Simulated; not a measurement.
`[NH2][Al]([OH])[CH2][SiH3]` + `CBr` → `[SiH3]CCBr` + `[NH2][AlH][OH]`  (formal exchange of groups at a C–Al bond)

Program: an electronic-structure code. Geometries: PBE0-D4/def2-TZVP. ΔE: electronic, gas phase. CBS: MP2 limit from def2 TZ/QZ plus the TZ coupled-cluster correction, frozen cores. This one scheme is used for every species. DFT in def2-TZVPP. B3LYP here is the variant with VWN-RPA as its local correlation; programs differ in this. HSE06 is defined as in plane-wave codes. For Br outer-core shells are correlated without core-valence functions, which leaves a few kJ/mol of doubt a bond. Scalar relativity is left out up to krypton. Each species was taken in one conformer, which may not be the lowest.

`[NH2][Al]([OH])[CH2][SiH3]`:

```xyz
13

N     1.845   -0.230   -1.024
Al    0.101   -0.515   -1.042
O    -0.590   -1.736   -1.998
C    -1.080    0.565    0.056
Si   -0.572    0.675    1.843
H     2.539   -0.723   -1.559
H     2.287    0.461   -0.439
H    -0.098   -2.339   -2.552
H    -2.094    0.157   -0.014
H    -1.113    1.582   -0.352
H    -0.485   -0.682    2.452
H     0.774    1.304    1.958
H    -1.515    1.481    2.670
```

`CBr`:

```xyz
5

C     0.146   -0.065    0.094
Br   -1.374    0.617   -0.886
H     0.482   -0.973   -0.399
H    -0.176   -0.272    1.110
H     0.922    0.694    0.080
```

`[SiH3]CCBr`:

```xyz
11

Si    0.315   -1.337   -0.706
C     0.554    0.361    0.080
C    -0.740    0.941    0.586
Br   -0.497    2.703    1.404
H    -0.623   -1.243   -1.856
H     1.623   -1.855   -1.184
H    -0.252   -2.288    0.288
H     1.275    0.264    0.897
H     1.006    1.024   -0.663
H    -1.465    1.100   -0.210
H    -1.195    0.331    1.365
```

`[NH2][AlH][OH]`:

```xyz
7

N    -1.259   -0.222    0.389
Al    0.269    0.076   -0.432
O     1.651    0.207    0.545
H    -1.371   -0.319    1.385
H    -2.145   -0.320   -0.078
H     0.330    0.210   -2.005
H     2.525    0.368    0.196
```

| level | ΔE (kcal/mol) | difference from CCSD(T)/CBS |
| --- | --- | --- |
| LDA (SPW92) | 11.6 | -1.4 |
| PBE-D4 | 13.0 | 0.0 |
| revPBE-D4 | 12.2 | -0.8 |
| BLYP-D4 | 12.5 | -0.5 |
| r2SCAN-D4 | 13.9 | 0.9 |
| B97M-V | 11.9 | -1.1 |
| PBE0-D4 | 13.4 | 0.4 |
| B3LYP-D4 | 13.1 | 0.1 |
| r2SCANh-D4 | 13.9 | 0.9 |
| r2SCAN0-D4 | 14.0 | 1.0 |
| HSE06-D4 | 13.4 | 0.4 |
| ωB97X-V | 12.7 | -0.3 |
| ωB97M-V | 13.5 | 0.5 |
| B2PLYP | 13.0 | 0.0 |
| PBE-QIDH | 13.3 | 0.3 |
| PBE | 12.9 | -0.1 |
| revPBE | 13.2 | 0.2 |
| BLYP | 12.7 | -0.3 |
| r2SCAN | 13.8 | 0.8 |
| PBE0 | 13.2 | 0.2 |
| r2SCANh | 13.8 | 0.8 |
| r2SCAN0 | 13.9 | 0.9 |
| HSE06 | 13.2 | 0.2 |
| BHLYP | 13.0 | 0.0 |
| CAM-B3LYP | 12.7 | -0.3 |
| LC-ωPBE | 13.8 | 0.8 |
| RPA@PBE/def2-TZVPP | 12.0 | -1.0 |
| HF/def2-SVP | 11.8 | -1.2 |
| MP2/def2-SVP | 11.1 | -1.9 |
| CCSD(T)/def2-SVP | 10.8 | -2.2 |
| HF/def2-TZVPP | 12.2 | -0.8 |
| MP2/def2-TZVPP | 13.0 | 0.0 |
| SCS-MP2/def2-TZVPP | 12.4 | -0.6 |
| CCSD/def2-TZVPP | 13.0 | 0.0 |
| CCSD(T)/def2-TZVPP | 13.0 | 0.0 |
| HF/def2-QZVPP | 12.3 | -0.7 |
| MP2/def2-QZVPP | 13.0 | 0.0 |
| SCS-MP2/def2-QZVPP | 12.5 | -0.5 |
| HF/CBS(def2) | 12.3 | -0.7 |
| CCSD/CBS(def2) | 13.0 | 0.0 |
| CCSD(T)/CBS | 13.0 | 0 |

Largest T1 diagnostic among the species: 0.011.

At CCSD(T), def2-SVP lies −2.2 kcal/mol from the extrapolated value and def2-TZVPP +0.0 kcal/mol. In def2-TZVPP, CCSD(T) changes the Hartree–Fock value by +0.7 kcal/mol (the triples alone add +0.0 kcal/mol) and MP2 changes it by +0.8 kcal/mol.

CCSD(T)/CBS has its own doubt, a few kJ/mol and more with outer-core shells, so smaller differences from it don't rank the levels.

Wall times of runs on species here (5 to 13 atoms): BLYP-D4/def2-TZVPP single point (4 runs), 1.3 to 2.8 s each on 2 to 4 threads; LC-wPBE/def2-TZVPP single point (3 runs), 2.2 to 3.4 s each on 2 to 4 threads; CCSD(T)/def2-SVP single point (4 runs), 1.2 to 7 s each on 2 to 4 threads; CCSD(T)/def2-QZVPP single point, 4.5 s on one NVIDIA H100 GPU, with 2 threads; wB97M-V/def2-TZVPP single point (4 runs), 6 to 16 s each on 2 to 4 threads; PBE0-D4/def2-TZVP vibrational analysis (4 runs), 26 s to 3.4 min each on 2 to 4 threads. They ran on Arm Neoverse V1 or Arm Neoverse V2 (where recorded). Some hosts and some GPUs were shared with other jobs. The program was a development build.
